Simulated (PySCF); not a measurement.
Checking a proposed structure

A compound C6H11OPSi gives the data below (simulated from a calculation) and was assigned the structure `O=P1(C[SiH3])C=CCC=C1`.

¹³C{¹H} NMR (computed): δ 200.5 (C), 148.8 (CH), 129.2 (CH), 117.2 (C), 61.3 (CH3), 12.7 (CH3).

¹H NMR (600 MHz, computed): δ 7.02 (m, 1H), 6.09 (m, 1H), 4.30 (s, 3H), 4.13 (s, 3H), 1.44 (m, 3H).

- PBE0/pcSseg-1 with gauge-including orbitals
- structure optimised with GFN2-xTB
- program: PySCF 2.14
- fast rotation and ring inversion assumed for equivalent nuclei, non-relativistic, in vacuum, single conformer

Chemical shifts δ = σref − σ; TMS for ¹H (31.72 ppm), ¹³C (186.93 ppm), all at this level.

Task: Compare with the shifts computed for the proposed structure, pairing carbons in order of shift.

Result: Atoms are numbered as in `[O:1]=[P:2]1([CH2:3][SiH3:4])[CH:5]=[CH:6][CH2:7][CH:8]=[CH:9]1`. Hydrogens are named by the atom that carries them.

```
atom  computed for proposal  given list  difference
  C6                  147.4       200.5       -53.1
  C8                  147.4       148.8        -1.4
  C5                  139.2       129.2       +10.0
  C9                  139.2       117.2       +22.0
  C7                   33.4        61.3       -27.9
  C3                   16.7        12.7        +4.0
```

The rms difference is 26.5 ppm and the largest -53.1 ppm at C6 (alkene CH). The proposal also would give 4 carbon signals, not 6. The carbon types in order of shift don't match either: CH, CH, CH, CH, CH2, CH2 for the proposal against C, CH, CH, C, CH3, CH3 in the data. The proposal doesn't fit.

Task: Which isomer fits?

Result: SMILES c1(OC)c([SiH3])ccp1C.

1. δC 200.5, 117.2: unsaturated ring carbon.
2. δC 148.8, 129.2: unsaturated ring CH.
3. δC 61.3: methyl carbon bonded to O; the inductive effect lowers its shielding.
4. δH 4.13: hydrogen on a methyl carbon bonded to O; its carbon carries O, an electronegative neighbour.

Other isomers checked: C[Si](C)(C)c1occp1 (rms 54.2 ppm); C[Si](C)(C)c1cocp1 (rms 54.3 ppm).

The data come from this structure; uniqueness wasn't tested.

Splittings by ³¹P in the carbon and heteronuclear signals aren't shown, as no couplings were computed. Shifts are as computed. Against solution values, carbons near 30 ppm lie about +3 ppm off and those near 130 ppm about +5 ppm. Of 1211 compounds with measured shifts, 218 miss one by over three times the rms of a fit or turn the order of signals round; such compounds aren't used in these exercises. No couplings were computed; multiplicities are counted from neighbouring protons, with m where these are inequivalent, close in shift, in a saturated or five-membered ring or joined by F or P, and br s for small geminal =CH2 splittings.

Time and hardware: 4 timed runs behind this (PBE0/pcSseg-1 NMR shielding; inputs of 20 atoms) needed 44 s to 2.2 min of wall time each, on one thread of various Arm Neoverse and Intel Xeon processors (where recorded). Some hosts were shared with other jobs.
